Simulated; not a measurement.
Reactions of CH7AlO2Si, SMILES `[CH3][Al]([OH])[SiH2]O`.

Computed with an electronic-structure code on PBE0-D4/def2-TZVP structures; ΔE is electronic, products minus reactants. CCSD(T)/CBS is the MP2 limit (def2-TZVPP, def2-QZVPP) plus CCSD(T) − MP2 in def2-TZVPP, frozen cores. This one scheme is used for every species. Functionals use def2-TZVPP. Elements past krypton have def2 core potentials. For Br, Se, Sn outer-core shells are correlated without core-valence functions, which leaves a few kJ/mol of doubt a bond. Scalar relativity is left out up to krypton. One conformer a species, not always the lowest.

```tsv
reaction	CCSD(T)/CBS(def2) (kJ/mol)
`[CH3][Al]([OH])[SiH2]O` + `[NH2][ZnH]` → `O[SiH2][NH][ZnH]` + `[CH3][AlH][OH]`	-104
`[CH3][Al]([OH])[SiH2]O` + `C[SiH](N)O` → `C[SiH](O)N[SiH2]O` + `[CH3][AlH][OH]`	-93
`[CH3][Al]([OH])[SiH2]O` + `Cl[SiH2]Cl` → `O[SiH2][SiH](Cl)Cl` + `[CH3][AlH][OH]`	-6
`[CH3][Al]([OH])[SiH2]O` + HBr → `[CH3][Al]([OH])[Br]` + `O[SiH3]`	?
`[CH3][Al]([OH])[SiH2]O` + H₂O → `[CH3][Al]([OH])[OH]` + `O[SiH3]`	-150
`[CH3][Al]([OH])[SiH2]O` + CH₃OH → `C[O][Al]([CH3])[OH]` + `O[SiH3]`	-148
`[CH3][Al]([OH])[SiH2]O` + `FC(F)(F)S` → `CSC(F)(F)F` + `[OH][AlH][SiH2]O`	?
`[CH3][Al]([OH])[SiH2]O` + `F[SiH3]` → `[CH3][Al]([OH])[SiH2]F` + `O[SiH3]`	?
`[CH3][Al]([OH])[SiH2]O` + `[OH][SnH2][SeH]` → `C[O][SnH2][SeH]` + `[OH][AlH][SiH2]O`	105
`[CH3][Al]([OH])[SiH2]O` + H₂O → `O[SiH2]O` + `[CH3][AlH][OH]`	-122
```

(1) Fill in the missing values. (Best estimate.)

Largest T1 diagnostic: 0.016, for `[NH2][ZnH]`.

Results:

(1) Computed: `[CH3][Al]([OH])[SiH2]O` + HBr → `[CH3][Al]([OH])[Br]` + `O[SiH3]`: -186.2 kJ/mol; `[CH3][Al]([OH])[SiH2]O` + `FC(F)(F)S` → `CSC(F)(F)F` + `[OH][AlH][SiH2]O`: +43.9 kJ/mol; `[CH3][Al]([OH])[SiH2]O` + `F[SiH3]` → `[CH3][Al]([OH])[SiH2]F` + `O[SiH3]`: -4.3 kJ/mol.

Wall-clock times of runs on species here (2 to 15 atoms): PBE0-D4/def2-TZVPP single point (23 runs), 0.2 to 8 s each on 2 to 4 threads, plus one NVIDIA H100 GPU for one of the runs; PBE0-D4/def2-TZVP vibrational analysis (20 runs), 0.8 s to 7.6 min each on 2 to 4 threads. They ran on various AMD EPYC, Arm Neoverse and Intel Xeon processors (where recorded). Some hosts and some GPUs were shared with other jobs. The program was a development build.
